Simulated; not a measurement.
Reaction (substitution at a C–Ga bond): `[CH3][GaH][CH2]O` + `N=C(N)S` → `CSC(=N)N` + `O[CH2][GaH2]`

Calculated with an electronic-structure code (gas phase, PBE0-D4/def2-TZVP geometries, no zero-point term in ΔE). CBS: MP2 limit from def2 TZ/QZ plus the TZ coupled-cluster correction, frozen cores. DFT in def2-TZVPP. For Ga outer-core shells are correlated without core-valence functions, which leaves a few kJ/mol of doubt a bond. Scalar relativity is left out up to krypton. One conformer a species, not always the lowest.

`[CH3][GaH][CH2]O`:

Cartesian coordinates in Å:
```
C -0.159 -0.862 -1.563
Ga -0.050 -0.882 0.405
C 0.091 0.851 1.377
O -0.121 2.015 0.585
H -0.548 0.086 -1.941
H 0.840 -1.010 -1.988
H -0.788 -1.672 -1.935
H -0.032 -2.239 1.207
H 1.050 0.907 1.917
H -0.676 0.868 2.158
H 0.393 1.938 -0.221
```

`N=C(N)S`:

Cartesian coordinates in Å:
```
N 0.949 -0.440 -1.199
C 0.213 -0.003 -0.268
N -0.591 -0.834 0.469
S 0.135 1.720 0.200
H 1.575 0.271 -1.560
H -0.627 -1.773 0.101
H -1.477 -0.462 0.766
H -0.176 1.521 1.491
```

`CSC(=N)N`:

Z-matrix (Å, degrees):
```
C
S 1 1.801
H 1 1.091 2 105.7
H 1 1.089 2 110.9 3 118.1
H 1 1.091 2 112.4 3 -117.7
C 2 1.775 1 104.5 3 -168.2
N 6 1.371 2 116.6 1 -16.4
N 6 1.268 2 122.2 1 162.6
H 7 1.006 6 117.4 2 -34.9
H 7 1.009 6 112.5 2 -171.1
H 8 1.015 6 112.0 2 -6.5
```

`O[CH2][GaH2]`:

```xyz
8

O    -0.603    1.281   -0.364
C    -0.390   -0.118   -0.578
Ga    0.827   -0.523    0.949
H    -1.184    1.623   -1.048
H     0.075   -0.308   -1.552
H    -1.331   -0.678   -0.530
H     2.380   -0.355    0.777
H     0.226   -0.922    2.345
```

Is it downhill or uphill in electronic energy at CCSD(T)/CBS, and by how much? (Best estimate.)

Computed: Uphill: ΔE = +0.47 eV.

What do these levels give: PBE0-D4, B2PLYP, PBE, r2SCAN, PBE0, HF/def2-TZVPP, MP2/def2-TZVPP, HF/def2-QZVPP, MP2/def2-QZVPP, SCS-MP2/def2-QZVPP, HF/CBS(def2), CCSD/CBS(def2)? (Best estimate.)

Computed: PBE0-D4 0.42, B2PLYP 0.44, PBE 0.46, r2SCAN 0.45, PBE0 0.44, HF/def2-TZVPP 0.35, MP2/def2-TZVPP 0.47, HF/def2-QZVPP 0.34, MP2/def2-QZVPP 0.47, SCS-MP2/def2-QZVPP 0.44, HF/CBS(def2) 0.34, CCSD/CBS(def2) 0.47 eV.

Largest T1 diagnostic among the species: 0.014.

In def2-TZVPP, CCSD(T) changes the Hartree–Fock value by +0.12 eV (the triples alone add +0.00 eV) and MP2 changes it by +0.12 eV.

Wall-clock times of runs on species here (8 to 11 atoms): PBE0-D4/def2-TZVPP single point (4 runs), 0.85 to 4.5 s each; MP2/def2-QZVPP single point (4 runs), 5 to 35 s each; PBE0-D4/def2-TZVP relaxation (4 runs), 8 s to 4.6 min each; PBE0-D4/def2-TZVP vibrational analysis (3 runs), 29 s to 3.7 min each; CCSD(T)/def2-TZVPP single point (4 runs), 8.5 s to 4.2 min each. They ran on 2 to 4 threads of various Arm Neoverse and Intel Xeon processors. The hosts were shared with other jobs. The program was a development build.
